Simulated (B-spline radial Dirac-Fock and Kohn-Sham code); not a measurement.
These are calculated numbers from a B-spline atomic structure program; the model is multi-electron Dirac-Fock with separately optimised hole states, Breit and Lamb-shift corrections added in first order. Free neutral atoms.

**Question.** Order these X-ray lines by photon energy, lowest first.
A. Au Lγ5
B. Fr Lβ4
C. Pu Lβ2
D. Np Lγ1
E. Ra Lγ3
F. Th Lγ1

**Answer.** A (12965.9 eV), B (14318.1 eV), C (17250.9 eV), E (18353.6 eV), F (18973.7 eV), D (20780.5 eV).
